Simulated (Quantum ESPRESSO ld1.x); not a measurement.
Species: Am. Configuration: [Rn] 5f7 7s2 (the NIST ground configuration). Method: Dirac Kohn-Sham, BLYP, spin-unpolarised, spherical densities, point nucleus; open shells are shared between the two j in proportion to 2j + 1; computed with ld1.x of Quantum ESPRESSO 7.5.

Radial electron density D(r) = 4 pi r^2 rho(r):

| r (bohr) | D(r) (e/bohr) |
|---|---|
| 0.001002 | 27.94 |
| 0.001391 | 41.57 |
| 0.001915 | 59.59 |
| 0.002638 | 82.25 |
| 0.003632 | 107.8 |
| 0.005042 | 132.5 |
| 0.006944 | 147.9 |
| 0.009563 | 148.7 |
| 0.01317 | 137.4 |
| 0.01814 | 131.2 |
| 0.02518 | 150.1 |
| 0.03467 | 180.4 |
| 0.04775 | 178.5 |
| 0.06575 | 151.7 |
| 0.09128 | 167.1 |
| 0.1257 | 175.7 |
| 0.1731 | 122.9 |
| 0.2384 | 124.7 |
| 0.3283 | 118.3 |
| 0.4557 | 58.05 |
| 0.6276 | 43.12 |
| 0.8643 | 30.61 |
| 1.19 | 16.85 |
| 1.652 | 9.168 |
| 2.275 | 3.582 |
| 3.133 | 1.296 |
| 4.315 | 0.5971 |
| 5.942 | 0.1935 |
| 8.249 | 0.02658 |
| 11.36 | 0.001335 |

D(r) has 4 maxima, at r = 0.00828, 0.0400, 0.112, 0.278 bohr, and minima at 0.0173, 0.0707, 0.198 bohr, inside which lie 2.10, 10.85, 30.18 electrons.

Timing: the calculation behind this took 1.2 s of wall time on one thread (processor not recorded).
